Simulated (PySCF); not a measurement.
C2H8GeSe (SMILES CC[Se][GeH3]), singlet, at a GFN2-xTB geometry, with bond 12-9 at 2.4 times its length. Base run: CASSCF(4,5)/STO-3G (PySCF).

Here is a job for PySCF.
```python
from pyscf import gto, scf, mcscf
import numpy

mol = gto.M(
    atom='''
Se    0.501658    0.380548    0.872535
C     1.802826   -0.678234   -0.189341
C     1.982867   -0.145667   -1.594656
H     1.446863   -1.709854   -0.195621
H     2.734964   -0.627376    0.374853
H     2.301157    0.894580   -1.573232
H     1.048126   -0.210703   -2.153639
H     2.738927   -0.730012   -2.117276
Ge   -1.392205   -0.148735   -0.356015
H    -1.298150   -1.572309   -0.836152
H    -2.609918   -0.002232    0.501698
H    -1.847543    1.941467   -3.270428
''',
    basis='sto-3g',
    charge=0,
    spin=0,
    verbose=4,
)

mf = scf.RHF(mol)
mf.kernel()
mc = mcscf.CASSCF(mf, 5, 4)
mc.fix_spin_(ss=0.0)
mc.kernel()
occ = numpy.linalg.eigvalsh(mc.fcisolver.make_rdm1(mc.ci, mc.ncas, mc.nelecas))[::-1]
ss = mc.fcisolver.spin_square(mc.ci, mc.ncas, mc.nelecas)[0]
print('natural occupations', occ.round(4), ' <S^2>', round(ss, 4))
```

The base run was repeated with changes; each row names its change, and settings that it needs were set with it.

```tsv
change	ΔE vs base (mEh)	natural occupations	<S^2> of the state
base	0.000	1.96 1.14 0.86 0.04 0.00	0.00
active space = 6 electrons, 4 orbitals	18.610	2.00 2.00 1.14 0.86	0.00
start = MP2 natural orbitals	0.000	1.96 1.14 0.86 0.04 0.00	0.00
correction = SC-NEVPT2	-139.2	1.96 1.14 0.86 0.04 0.00	0.00
active space = 8 electrons, 7 orbitals	-12.842	1.99 1.98 1.96 1.14 0.86 0.04 0.02	0.00
active space = 2 electrons, 4 orbitals	18.620	1.14 0.86 0.00 0.00	0.00
conv_tol = 1e-5	0.011	1.96 1.14 0.86 0.04 0.00	0.00
orbitals = fixed (CASCI); correction = SC-NEVPT2	-132.3	2.00 1.14 0.86 0.00 0.00	0.00
orbitals = fixed (CASCI)	20.533	2.00 1.14 0.86 0.00 0.00	0.00
fix_spin_ = off	0.000	1.96 1.14 0.86 0.04 0.00	0.00
solver = newton	9.715	1.98 1.14 0.86 0.02 0.00	0.00
```

Active orbitals are taken around the Fermi level unless the row says otherwise; CASSCF can end in different local minima, and two programs can end on different orbitals. State-averaged rows give the lowest state.
